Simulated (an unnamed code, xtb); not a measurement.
**CBBrZn: which of two structures lies lower**

We compare I, a triplet given by its coordinates, with II, `Br[C]1=[B][Zn]1`, a singlet. Both are isolated molecules in the gas phase, relaxed with B3LYP-D3(BJ)/def2-SVP.

I (Å):

```xyz
4

C     0.0000    0.0000   -0.6645
B     0.0000    0.0000    0.7123
Br    0.0000    0.0000    2.5652
Zn    0.0000    0.0000   -2.6130
```

Close contacts (Å): C1–B2 1.38, C1–Zn4 1.95, B2–Br3 1.85.

II (Å):

```yaml
atoms:
  - { symbol: C, position_ang: [-2.2654, -1.9765, -2.2590] }
  - { symbol: B, position_ang: [-0.8593, -2.0040, -2.2835] }
  - { symbol: Br, position_ang: [-3.8889, -1.6113, -1.4831] }
  - { symbol: Zn, position_ang: [-1.3319, -2.7752, -4.0244] }
```

Q: Which of the two would you expect CCSD(T)/def2-TZVP electronic energies to favour?

A: Structure I; the calculation gives E(II) − E(I) = +19.3 kcal/mol.

The same difference at several levels:

| level | geometry | E(II) − E(I) (kcal/mol) | departure from the last row (kcal/mol) | job, with rough time for the two |
| --- | --- | --- | --- | --- |
| B3LYP-D3(BJ)/def2-SVP | B3LYP-D3(BJ)/def2-SVP | +24.5 | +5.2 | optimisation, 4.3 min |
| HF/def2-TZVP | B3LYP-D3(BJ)/def2-SVP | +64.6 | +45.2 | part of the CCSD(T) run |
| MP2/def2-TZVP | B3LYP-D3(BJ)/def2-SVP | +15.6 | −3.7 | part of the CCSD(T) run |
| CCSD(T)/def2-TZVP | B3LYP-D3(BJ)/def2-SVP | +19.3 |  | single point, 2.8 min |

None of the levels shown reverses the order. The largest departure from CCSD(T)/def2-TZVP is that of HF/def2-TZVP, 45.2 kcal/mol. Levels run at GFN2-xTB geometries aren't shown. The triplet state of I needn't be its ground state.

With harmonic frequencies from B3LYP-D3(BJ)/def2-SVP (ideal gas, rigid rotor, one conformer each, 298.15 K, 1 atm): on the last row, ΔE + ΔZPE = +19.0, ΔH = +18.7, ΔG = +18.8 kcal/mol.

The T1 diagnostic of structure II is large, so the coupled-cluster value is less sure. Open shells are spin-unrestricted. The correlated steps freeze 16 core orbitals; the filled d shell of Br is correlated; the last core shell of Zn is correlated, in a basis made for valence electrons. ΔG holds the spin degeneracy. Programs: unnamed code; the last row on 2 threads of Arm Neoverse V1 on a shared host.

Run times: on 2 threads of Arm Neoverse V1. The machines were shared, so the times are rough. The unnamed code was a development build.
